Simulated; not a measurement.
Results of a calculation; reference values are marked as such.
Species: the argon ion Ar+. Configuration: [Ne] 3s2 3p5 (the NIST ground configuration). Code: a radial shooting solver on a logarithmic mesh with Libxc functionals. Model: scalar-relativistic Kohn-Sham, exchange-only B88, spin-polarised, spherical densities, finite nucleus; open shells are filled with parallel spins first; Fermi nuclear charge, rms radius 3.4274 fm.

X-ray form factor f0, the Fourier transform of the density (f0(0) = 17):

sin(theta)/lambda (1/angstrom),f0 (electrons)
0.05,16.636
0.1,15.645
0.15,14.274
0.2,12.800
0.25,11.429
0.3,10.267
0.4,8.611
0.5,7.590
0.6,6.863
0.8,5.618
1,4.447
1.25,3.248
1.5,2.430
2,1.618

The calculation behind this took 0.13 s of wall time on one thread (processor not recorded).
